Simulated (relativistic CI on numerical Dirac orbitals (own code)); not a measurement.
## Electric-dipole lines of Rn IX

Calculated at this level of theory: Dirac-Coulomb-Breit CI, KLI orbitals optimised for each configuration, model QED, unscaled Slater integrals (own radial code, finite nucleus).

CI space (outside the closed core [Kr] 4d10 4f14): 5s2.5p6.5d10, 5s2.5p6.5d9.6s, 5s2.5p6.5d9.5f, 5s2.5p6.5d9.6p, 5s2.5p6.5d9.5g, 5s2.5p6.5d9.6d, 5s2.5p6.5d9.7s, 5s2.5p5.5d10.5f, 5s2.5p6.5d9.7p, 5s2.5p6.5d9.6f, 5s2.5p6.5d9.7d, 5s2.5p6.5d9.8s, 5s2.5p5.5d10.5g, 5s2.5p6.5d9.8p, 5s2.5p5.5d10.6s, 5s2.5p6.5d9.7f, 5s.5p6.5d10.5f, 5s2.5p5.5d10.6p, 5s.5p6.5d10.5g, 5s2.5p5.5d10.6d. Double excitations out of closed p, d and f shells are left out; levels of such configurations are missing from the list, as are those of other unlisted configurations, and high levels can miss mixing partners.

| λ vac (Å) | Lower | Upper | A (s⁻¹) | log gf | S velocity/length |
| --- | --- | --- | --- | --- | --- |
| 97.892 | 5s2.5p6.5d10 1S_0 [1] | 5s2.5p6.5d9.7f 1P°_1 [167] | 4.80e+11 | 0.32 | 0.53 |
| 100.97 | 5s2.5p6.5d10 1S_0 [1] | 5s2.5p5.5d10.6s 1P°_1 [159] | 3.04e+11 | 0.14 | 0.65 |
| 110.38 | 5s2.5p6.5d10 1S_0 [1] | 5s2.5p6.5d9.6f 1P°_1 [115] | 5.48e+11 | 0.48 | 0.54 |
| 140.92 | 5s2.5p6.5d10 1S_0 [1] | 5s2.5p6.5d9.5f 1P°_1 [54] | 1.11e+12 | 1.00 | 0.61 |
| 142.77 | 5s2.5p6.5d9.6s 3D_3 [2] | 5s2.5p5.5d10.6s 3P°_2 [158] | 1.69e+11 | 0.41 | 0.80 |
| 142.99 | 5s2.5p6.5d9.6s 3D_2 [3] | 5s2.5p5.5d10.6s 1P°_1 [159] | 2.46e+11 | 0.35 | 0.82 |
| 143.34 | 5s2.5p6.5d9.6p 3P°_2 [6] | 5s2.5p5.5d10.6p 3P_1 [168] | 3.48e+11 | 0.51 | 0.81 |
| 143.46 | 5s2.5p6.5d9.6p 3F°_4 [10] | 5s2.5p5.5d10.6p 3D_3 [170] | 3.00e+11 | 0.81 | 0.79 |
| 143.70 | 5s2.5p6.5d9.6s 3D_3 [2] | 5s2.5p5.5d10.6s 3P°_2 [155] | 1.53e+11 | 0.38 | 0.78 |
| 143.80 | 5s2.5p6.5d9.6p 3F°_3 [7] | 5s2.5p5.5d10.6p 3D_2 [169] | 3.30e+11 | 0.71 | 0.79 |
| 144.04 | 5s2.5p6.5d9.6p 3D°_3 [13] | 5s2.5p5.5d10.6p 3P_2 [172] | 2.65e+11 | 0.62 | 0.80 |
| 329.62 | 5s2.5p6.5d9.5f 3H°_6 [21] | 5s2.5p6.5d9.5g 3I_7 [92] | 4.56e+10 | 1.05 | 1.02 |
| 329.92 | 5s2.5p6.5d9.5f 3H°_4 [31] | 5s2.5p6.5d9.5g 3I_5 [122] | 4.28e+10 | 0.89 | 1.01 |
| 331.58 | 5s2.5p6.5d9.5f 3H°_5 [22] | 5s2.5p6.5d9.5g 1I_6 [94] | 4.26e+10 | 0.96 | 1.03 |
| 335.93 | 5s2.5p6.5d9.5f 1H°_5 [32] | 5s2.5p6.5d9.5g 3I_6 [123] | 4.40e+10 | 0.99 | 1.01 |
| 338.22 | 5s2.5p6.5d9.5f 3F°_4 [25] | 5s2.5p6.5d9.5g 3G_5 [102] | 2.35e+10 | 0.65 | 0.99 |
| 339.62 | 5s2.5p6.5d9.5f 1G°_4 [26] | 5s2.5p6.5d9.5g 3H_5 [105] | 2.80e+10 | 0.73 | 1.02 |
| 342.76 | 5s2.5p6.5d9.5f 3G°_4 [35] | 5s2.5p6.5d9.5g 3H_5 [129] | 4.02e+10 | 0.89 | 0.99 |
| 343.54 | 5s2.5p6.5d9.5f 3G°_5 [27] | 5s2.5p6.5d9.5g 3H_6 [104] | 3.83e+10 | 0.95 | 1.00 |
| 347.62 | 5s2.5p6.5d9.5f 1F°_3 [28] | 5s2.5p6.5d9.5g 1G_4 [108] | 2.97e+10 | 0.69 | 0.98 |
| 403.99 | 5s2.5p6.5d9.6p 3F°_4 [10] | 5s2.5p6.5d9.7s 3D_3 [55] | 1.40e+10 | 0.38 | 0.96 |
| 416.00 | 5s2.5p6.5d9.6p 3P°_2 [6] | 5s2.5p6.5d9.6d 3F_3 [40] | 1.07e+10 | 0.29 | 1.00 |
| 421.76 | 5s2.5p6.5d9.6p 3P°_2 [6] | 5s2.5p6.5d9.6d 3D_2 [39] | 1.98e+10 | 0.42 | 0.91 |
| 423.89 | 5s2.5p6.5d9.6p 3F°_3 [7] | 5s2.5p6.5d9.6d 3F_3 [40] | 1.29e+10 | 0.39 | 0.91 |
| 427.22 | 5s2.5p6.5d9.6p 3F°_2 [8] | 5s2.5p6.5d9.6d 3G_3 [48] | 2.44e+10 | 0.67 | 1.03 |
| 432.61 | 5s2.5p6.5d9.6p 3F°_3 [7] | 5s2.5p6.5d9.6d 3G_4 [38] | 2.52e+10 | 0.80 | 1.05 |
| 439.04 | 5s2.5p6.5d9.6p 3P°_2 [6] | 5s2.5p6.5d9.6d 3S_1 [37] | 2.26e+10 | 0.29 | 0.86 |
| 511.03 | 5s2.5p6.5d9.6d 3G_4 [38] | 5s2.5p6.5d9.6f 3H°_5 [75] | 2.29e+10 | 0.99 | 0.93 |
| 511.33 | 5s2.5p6.5d9.6d 3G_3 [48] | 5s2.5p6.5d9.6f 3H°_4 [97] | 2.28e+10 | 0.91 | 0.93 |
| 517.08 | 5s2.5p6.5d9.6s 3D_3 [2] | 5s2.5p6.5d9.6p 3D°_3 [13] | 7.82e+09 | 0.34 | 0.86 |
| 529.61 | 5s2.5p6.5d9.6d 3G_5 [42] | 5s2.5p6.5d9.6f 3H°_6 [76] | 2.30e+10 | 1.10 | 0.93 |
| 530.34 | 5s2.5p6.5d9.6d 3G_4 [51] | 5s2.5p6.5d9.6f 3H°_5 [107] | 2.28e+10 | 1.02 | 0.93 |
| 535.58 | 5s2.5p6.5d9.6d 3F_4 [45] | 5s2.5p6.5d9.6f 3G°_5 [81] | 1.87e+10 | 0.95 | 0.93 |
| 539.59 | 5s2.5p6.5d9.6p 3F°_4 [10] | 5s2.5p6.5d9.6d 3G_5 [42] | 1.85e+10 | 0.95 | 1.06 |
| 540.59 | 5s2.5p6.5d9.6p 1D°_2 [11] | 5s2.5p6.5d9.6d 3D_3 [43] | 1.02e+10 | 0.50 | 0.98 |
| 542.95 | 5s2.5p6.5d9.6p 3F°_3 [15] | 5s2.5p6.5d9.6d 3G_4 [51] | 1.83e+10 | 0.86 | 1.04 |
| 545.61 | 5s2.5p6.5d9.6p 3D°_2 [17] | 5s2.5p6.5d9.6d 3F_3 [53] | 1.38e+10 | 0.63 | 0.98 |
| 546.22 | 5s2.5p6.5d9.6s 3D_3 [2] | 5s2.5p6.5d9.6p 3F°_4 [10] | 1.10e+10 | 0.65 | 1.12 |
| 548.24 | 5s2.5p6.5d9.6s 3D_2 [3] | 5s2.5p6.5d9.6p 1D°_2 [11] | 9.08e+09 | 0.31 | 0.89 |
| 549.11 | 5s2.5p6.5d9.6p 3D°_3 [13] | 5s2.5p6.5d9.6d 3F_4 [45] | 1.28e+10 | 0.72 | 1.01 |
| 551.78 | 5s2.5p6.5d9.6s 1D_2 [5] | 5s2.5p6.5d9.6p 3F°_3 [15] | 1.05e+10 | 0.53 | 1.09 |
| 795.96 | 5s2.5p6.5d9.6s 3D_3 [2] | 5s2.5p6.5d9.6p 3P°_2 [6] | 3.09e+09 | 0.17 | 0.69 |
| 805.01 | 5s2.5p6.5d9.6s 3D_2 [3] | 5s2.5p6.5d9.6p 3F°_3 [7] | 2.09e+09 | 0.15 | 1.26 |
| 1053.0 | 5s2.5p6.5d9.7d 3G_5 [91] | 5s2.5p6.5d9.7f 3H°_6 [146] | 6.16e+09 | 1.12 | 0.94 |
| 1177.9 | 5s2.5p6.5d9.7p 3F°_4 [62] | 5s2.5p6.5d9.7d 3G_5 [91] | 4.45e+09 | 1.01 | 1.03 |

Terms are leading LS components. Brackets give the number of a level in order of energy, since labels repeat. The list gives strong lines, with weight on those to low levels, among the lowest 173 of 223 levels, so that lines to higher ones, which can be the strongest, are missing. Levels whose partners in the same complex of configurations lie outside the list can be far off, and so can their lines. Rates are taken at the computed energies, electric ones in the length gauge. A velocity-to-length ratio far from 1 marks an uncertain rate.

At this charge configurations can still be misplaced by up to about 7 % of their energy. Levels and lines within the n = 5 or 6 shells can be off by up to 10 % or somewhat more, and those that change n by about 2 %, since core polarisation is missing. Levels that differ in their count of f electrons can be misplaced by several ten thousand cm⁻¹, since the correlation energy of f electrons is missing or only estimated; rates across such gaps can be off by orders of magnitude.

LS names give the leading component of a level, which can be under half, so a name can repeat, a term be missing and a line seem to break the LS rules.

Time and hardware: the calculation behind this took 2.5 s on one thread of Arm Neoverse V1. The host was shared with other jobs.
